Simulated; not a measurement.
All-electron atom: Db in [Hg] 5f14 6p4 6d3 7s2 7d2 (not the ground configuration). Calculated with a radial shooting solver on a logarithmic mesh with Libxc functionals: scalar-relativistic Kohn-Sham, LDA (Slater exchange, Perdew-Wang correlation), spin-polarised, spherical densities, point nucleus; open shells are filled with parallel spins first (spin-orbit coupling, left out, can overturn this in heavy ions).

Unscreened Slater integrals over Kohn-Sham orbitals (cm^-1). They are taken over the spin-up orbitals. Empty in this configuration: 7p.

integral    value
F0(7d,7d)   27676
F2(7d,7d)   14908
F4(7d,7d)  9943.0
F0(7d,6d)   35598
F2(7d,6d)  6244.8
F4(7d,6d)  2456.3
G0(7d,6d)  1202.8
G2(7d,6d)  1555.0
G4(7d,6d)  1275.2
F0(7d,7s)   34908
G2(7d,7s)  1841.9
F0(7d,5f)   36806
F2(7d,5f)  2606.7
F4(7d,5f)  993.70
G1(7d,5f)  719.32
G3(7d,5f)  652.65
G5(7d,5f)  527.46
F0(7d,7p)   33720
F2(7d,7p)   12549
G1(7d,7p)  9454.2
G3(7d,7p)  6108.1
F0(6d,6d)   98910
F2(6d,6d)   52931
F4(6d,6d)   35436
F0(6d,7s)   83295
G2(6d,7s)   30511
F0(6d,5f)  122980
F2(6d,5f)   37667
F4(6d,5f)   19172
G1(6d,5f)   16112
G3(6d,5f)   13358
G5(6d,5f)   10446
F0(6d,7p)   64486
F2(6d,7p)   24235
G1(6d,7p)   12823
G3(6d,7p)   10049
F0(7s,7s)   74986
F0(7s,5f)   95027
G3(7s,5f)  5079.0
F0(7s,7p)   61020
G1(7s,7p)   31583
F0(5f,5f)  223390
F2(5f,5f)  112210
F4(5f,5f)   73945
F6(5f,5f)   54578
F0(5f,7p)   69910
F2(5f,7p)   10873
G2(5f,7p)  2704.4
G4(5f,7p)  2442.2
F0(7p,7p)   53577
F2(7p,7p)   29112

Derived for the open shells (J is the average intra-shell exchange parameter used in DFT+U). 6d: Racah B = F2/49 - 5 F4/441 = 678.5 cm^-1, C = 35 F4/441 = 2812 cm^-1, C/B = 4.15, F4/F2 = 0.669, J = (F2 + F4)/14 = 6312 cm^-1. 7d: Racah B = F2/49 - 5 F4/441 = 191.5 cm^-1, C = 35 F4/441 = 789.1 cm^-1, C/B = 4.12, F4/F2 = 0.667, J = (F2 + F4)/14 = 1775 cm^-1.

Timing: the run behind this took 0.45 s of wall time on one thread (processor not recorded).
